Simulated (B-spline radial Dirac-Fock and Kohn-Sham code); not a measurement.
## Electron momentum distribution of Pa³⁵⁺: Compton profiles

System: protactinium as Pa³⁵⁺ in the configuration [Kr] 4d10 4f10.

Input of the calculation (task.json; shells as n, l, electrons):

```json
{"items": [{
  "Z": 91,
  "q": 35,
  "cfg": [[1, 0, 2], [2, 0, 2], [2, 1, 6], [3, 0, 2], [3, 1, 6], [3, 2, 10], [4, 0, 2], [4, 1, 6], [4, 2, 10], [4, 3, 10]],
  "A": 231,
  "rrms": 5.6995,
  "do": ["scatter"],
  "s": [0.0, 0.09, 0.11, 0.13, 0.16, 0.2, 0.25, 0.31, 0.38, 0.47, 0.58, 0.72, 0.89, 1.11, 1.37, 1.69, 2.1, 2.59, 3.21, 3.98, 4.92, 6.09, 7.54],
  "pz": [0, 0.1, 0.2, 0.3, 0.4, 0.5, 0.6, 0.8, 1.0, 1.2, 1.4, 1.6, 1.8, 2.0, 2.5, 3.0, 4.0, 5.0, 7.0, 10.0, 15.0, 20.0, 30.0, 40.0, 60.0, 100.0],
  "hv_scatter": [2000, 5000, 10000, 20000, 30000, 50000, 200000, 500000]
}]}
```

Run with: `python xray_run.py task.json out`

Method: the impulse approximation on relativistic Hartree-Fock (Dirac-Fock) wave functions, averaged over the configuration. Computed with an atomic code on a B-spline grid. pz is in atomic units of momentum; subshell profiles are per electron, for a selection of subshells; open shells are spread over both j values by their weights.

```
 pz   J total   J 2p3/2   J 3d5/2   J 4d5/2   J 4f7/2
  3     2.265    0.0154    0.0254    0.0573    0.0443
  4     2.123    0.0154    0.0254    0.0551    0.0440
  5     1.940    0.0154    0.0253    0.0504    0.0431
  7     1.516    0.0153    0.0250    0.0345    0.0380
 10    0.9719    0.0150    0.0234    0.0121    0.0244
 15    0.5065    0.0139    0.0173   0.00272   0.00761
 20    0.2957    0.0120    0.0104   0.00250   0.00202
 30    0.1202   0.00744   0.00272  0.000954  0.000156
 40   0.05777   0.00390  0.000650  0.000242  1.63e-05
 60   0.01899  0.000932  4.81e-05  1.78e-05    < 1e-6
100  0.004463  7.13e-05    < 1e-6    < 1e-6    < 1e-6
```

**Question.** What is the peak value J(0), and which subshell contributes most to it?

**Answer.** J(0) = 2.439. The 4d5/2 subshell gives the largest part, 14 %.

Mean momentum ⟨p⟩ by subshell (a.u.): 1s1/2 109, 2s1/2 38.8, 2p1/2 50.3, 2p3/2 40.8, 3s1/2 19.3, 3p1/2 23.0, 3p3/2 20.1, 3d3/2 24.2, 3d5/2 23.3, 4s1/2 10.6, 4p1/2 12.0, 4p3/2 10.9, 4d3/2 12.3, 4d5/2 11.9, 4f5/2 13.2, 4f7/2 13.1.
